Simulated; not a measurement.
A set of 12 reactions (atomization), with CCSD(T)/CBS values in kJ/mol:

```csv
reaction,ΔE
`O[SiH]1C=C1S` → 2 C• + 4 H• + O• + S• + Si•,3445.4
`CO[SiH](S)Cl` → C• + Cl• + 5 H• + O• + S• + Si•,3553.7
`[GaH2][SeH]` → Ga• + 3 H• + Se•,1175.7
`F[SiH]([SiH3])OC=S` → C• + F• + 5 H• + O• + S• + 2 Si•,3927.9
`[NH3+][InH3-]` → 6 H• + In• + N•,2072.5
`C=CC(N)[SeH]` → 3 C• + 7 H• + N• + Se•,4472.2
`C[O][In][OH]`• → C• + 4 H• + In• + 2 O•,2673.7
`COCN` → 2 C• + 7 H• + N• + O•,4060.2
`C[C@H]1B[C@@H]1F` → B• + 3 C• + F• + 6 H•,4266.9
`[BH2][GaH][F]` → B• + F• + Ga• + 3 H•,1742.2
`C=C[SiH](N)Cl` → 2 C• + Cl• + 6 H• + N• + Si•,4145.6
`[SiH3][O][SnH2][Cl]` → Cl• + 5 H• + O• + Si• + Sn•,2680.6
```

Isolated molecules relaxed with PBE0-D4/def2-TZVP; ΔE leaves out vibrations. CCSD(T)/CBS adds triple-zeta CCSD(T) − MP2 to the extrapolated MP2 energy (def2 sets, frozen cores). Small cases extrapolate CCSD(T) itself. Functionals use def2-TZVPP. B3LYP here is the variant with VWN-RPA as its local correlation; programs differ in this. No spin–orbit coupling; open shells (•) take unrestricted orbitals. Spin–orbit coupling would lower the free atoms: a little for B, C, Cl, F, O, S, Si; clearly for Ga, Se; strongly for In, Sn. def2 core potentials past Kr. Bonds to Ga, In, Se, Sn are less sure, by a few kJ/mol each and by 10 to 20 or more in all where they break to atoms, as the def2 sets lack core-valence functions. Scalar relativity is left out up to krypton. One conformer a species, not always the lowest.

Give the mean, mean absolute and largest difference (level minus CCSD(T)/CBS, kJ/mol) for: PBE-D4, ωB97X-V, ωB97M-V, B2PLYP, r2SCAN, B3LYP, HF/def2-TZVPP, MP2/def2-TZVPP, SCS-MP2/def2-TZVPP, CCSD(T)/def2-TZVPP, HF/def2-QZVPP, MP2/def2-QZVPP, SCS-MP2/def2-QZVPP, CCSD/CBS(def2). (Estimate.)

Computed: 
| level | mean | mean absolute | largest |
| --- | --- | --- | --- |
| PBE-D4 | 48.5 | 67.5 | 145.9 |
| ωB97X-V | 8.2 | 11.4 | 32.6 |
| ωB97M-V | 3.4 | 15.8 | 40.3 |
| B2PLYP | -45.1 | 45.1 | -79.0 |
| r2SCAN | -1.3 | 15.4 | 47.3 |
| B3LYP | -42.1 | 42.1 | -89.2 |
| HF/def2-TZVPP | -909.2 | 909.2 | -1327.5 |
| MP2/def2-TZVPP | -42.8 | 43.1 | -97.6 |
| SCS-MP2/def2-TZVPP | -54.8 | 54.8 | -76.1 |
| CCSD(T)/def2-TZVPP | -88.7 | 88.7 | -122.3 |
| HF/def2-QZVPP | -903.6 | 903.6 | -1323.2 |
| MP2/def2-QZVPP | 10.3 | 29.5 | -67.3 |
| SCS-MP2/def2-QZVPP | 4.9 | 12.9 | -22.5 |
| CCSD/CBS(def2) | -50.7 | 50.7 | -76.4 |

The largest T1 diagnostic in the set is 0.022, for `C[O][In][OH]`• (customary mark 0.045).

CCSD(T)/CBS is a level of theory with its own doubt, and the functionals carry their triple-zeta basis error, so these figures describe this set and don't rank the functionals.

Wall times of runs on species here (5 to 12 atoms): PBE-D4/def2-TZVPP single point (12 runs), 1.2 to 6 s each on 2 to 4 threads; wB97X-V/def2-TZVPP single point (12 runs), 3.4 to 18 s each on 2 to 4 threads; wB97M-V/def2-TZVPP single point (12 runs), 5 to 22 s each on 2 to 4 threads; MP2/def2-QZVPP single point (10 runs), 10 to 41 s each on 2 to 4 threads, plus one NVIDIA H100 GPU for one of the runs; CCSD(T)/def2-QZVPP single point (2 runs), 12 to 47 s each on one NVIDIA H100 GPU, with 2 threads; PBE0-D4/def2-TZVP vibrational analysis (8 runs), 44 s to 4.2 min each on 2 to 4 threads, plus one NVIDIA H100 GPU for one of the runs. They ran on various AMD EPYC, Arm Neoverse and Intel Xeon processors (where recorded). Some hosts and some GPUs were shared, and the program was a development build.
